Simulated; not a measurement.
Reaction (ligand exchange at the Si–O bond): `OC(F)O[SiH2]F` + `O[SiH](O)O` → `O[SiH](O)O[SiH2]F` + `OC(O)F`

Gas-phase electronic energies from the program, PBE0-D4/def2-TZVP geometries. CCSD(T)/CBS is the MP2 limit (def2-TZVPP, def2-QZVPP) plus CCSD(T) − MP2 in def2-TZVPP, frozen cores. Functionals use def2-TZVPP. B3LYP here is the variant with VWN-RPA as its local correlation; programs differ in this. Each species was taken in one conformer, which may not be the lowest.

`OC(F)O[SiH2]F`:

Z-matrix (Å, degrees):
```
C
F 1 1.382
O 1 1.377 2 107.7
O 1 1.351 2 110.5 3 121.3
H 1 1.092 2 106.9 3 -120.9
Si 3 1.644 1 127.5 2 -48.0
H 4 0.965 1 108.3 2 -73.9
F 6 1.593 3 109.1 1 -57.6
H 6 1.475 3 112.2 1 61.3
H 6 1.474 3 105.0 1 -174.5
```

`O[SiH](O)O`:

Z-matrix (Å, degrees):
```
Si
O 1 1.641
O 1 1.633 2 105.0
O 1 1.630 2 114.4 3 -119.5
H 1 1.476 2 110.6 3 122.9
H 2 0.958 1 117.9 3 -173.6
H 3 0.958 1 116.6 2 25.4
H 4 0.959 1 117.6 2 72.3
```

`O[SiH](O)O[SiH2]F`:

Z-matrix (Å, degrees):
```
Si
O 1 1.638
O 1 1.625 2 104.3
O 1 1.629 2 113.3 3 -120.7
H 1 1.472 2 112.1 3 120.6
H 2 0.958 1 117.9 3 179.3
Si 3 1.620 1 148.0 2 29.0
H 4 0.959 1 118.7 2 65.4
F 7 1.592 3 107.7 1 148.2
H 7 1.479 3 111.0 1 30.6
H 7 1.478 3 110.1 1 -95.2
```

`OC(O)F`:

```xyz
7

O    -1.011   -0.249   -0.589
C     0.245    0.201   -0.236
O     0.638   -0.218    1.005
F     0.147    1.556   -0.277
H    -0.989   -1.211   -0.594
H     1.028   -0.106   -0.938
H    -0.057    0.028    1.629
```

```json
{"level": "PBE", "ΔE (eV)": "-0.15"}
{"level": "r2SCAN", "ΔE (eV)": "-0.17"}
{"level": "PBE0", "ΔE (eV)": "-0.18"}
{"level": "B3LYP", "ΔE (eV)": "-0.18"}
{"level": "MP2/def2-TZVPP", "ΔE (eV)": "-0.18"}
{"level": "SCS-MP2/def2-TZVPP", "ΔE (eV)": "-0.20"}
{"level": "CCSD(T)/def2-TZVPP", "ΔE (eV)": "-0.19"}
{"level": "MP2/def2-QZVPP", "ΔE (eV)": "-0.19"}
```

Question: What does CCSD(T)/CBS give? (Estimate.)

Answer: Computed: -0.19 eV. The listed levels differ from it by 0.04, 0.02, 0.01, 0.01, 0.01, -0.01, 0.00, 0.00 eV.

Largest T1 diagnostic among the species: 0.012.

In def2-TZVPP, CCSD(T) changes the Hartree–Fock value by +0.06 eV (the triples alone add +0.01 eV) and MP2 changes it by +0.07 eV. From PBE to PBE0 (25 % exact exchange), in def2-TZVPP and without D4, ΔE moves by −0.03 eV.

CCSD(T)/CBS has its own doubt, a few kJ/mol and more with outer-core shells, so smaller differences from it don't rank the levels.

Wall-clock times of runs on species here (7 to 11 atoms): PBE0-D4/def2-TZVPP single point (4 runs), 1.8 to 2.9 s each; MP2/def2-QZVPP single point (4 runs), 12 to 21 s each; PBE0-D4/def2-TZVP relaxation (4 runs), 15 to 35 s each; PBE0-D4/def2-TZVP vibrational analysis (3 runs), 60 to 99 s each; CCSD(T)/def2-TZVPP single point (4 runs), 44 s to 16 min each. They ran on 2 to 4 threads of Arm Neoverse V1 or Intel Xeon Platinum 8488C (where recorded). Some hosts were shared, so the times are rough. The program was a development build.
